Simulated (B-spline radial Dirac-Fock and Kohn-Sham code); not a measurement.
# L-shell Coster-Kronig yields, W to Pa

Model: one-electron (LDA, Dirac) transition rates at Dirac-Fock energies. Program: a B-spline atomic structure program. Free atoms; xraylib values, which scatter from element to element, in brackets. The last columns say whether the channel that ejects a 3d electron is energetically open in this model; such thresholds shift in solids.

```csv
Z,element,f12,f13,f23,"L1-L3M4,5","L2-L3M4,5"
74,W,0.182 (0.109),0.353 (0.360),0.140 (0.137),closed,closed
75,Re,0.123 (0.103),0.560 (0.428),0.138 (0.113),open,closed
76,Os,0.094 (0.160),0.611 (0.482),0.137 (0.130),open,closed
77,Ir,0.091 (0.076),0.621 (0.482),0.135 (0.128),open,closed
78,Pt,0.081 (0.075),0.658 (0.545),0.133 (0.126),open,closed
79,Au,0.071 (0.074),0.699 (0.615),0.132 (0.124),open,closed
80,Hg,0.069 (0.072),0.704 (0.615),0.130 (0.122),open,closed
81,Tl,0.055 (0.069),0.712 (0.615),0.128 (0.120),open,closed
82,Pb,0.055 (0.066),0.707 (0.620),0.126 (0.118),open,closed
83,Bi,0.056 (0.063),0.703 (0.620),0.124 (0.116),open,closed
84,Po,0.056 (0.060),0.697 (0.620),0.122 (0.113),open,closed
85,At,0.056 (0.057),0.692 (0.620),0.120 (0.111),open,closed
86,Rn,0.057 (0.053),0.686 (0.620),0.118 (0.111),open,closed
87,Fr,0.057 (0.050),0.680 (0.620),0.116 (0.110),open,closed
88,Ra,0.057 (0.047),0.674 (0.620),0.113 (0.109),open,closed
89,Ac,0.057 (0.044),0.668 (0.620),0.111 (0.108),open,closed
90,Th,0.056 (0.040),0.671 (0.620),0.109 (0.108),open,closed
91,Pa,0.051 (0.038),0.669 (0.620),0.142 (0.108),open,open
```

Values without a named source are computed, but for edge energies of neutral atoms, which are taken from tables.
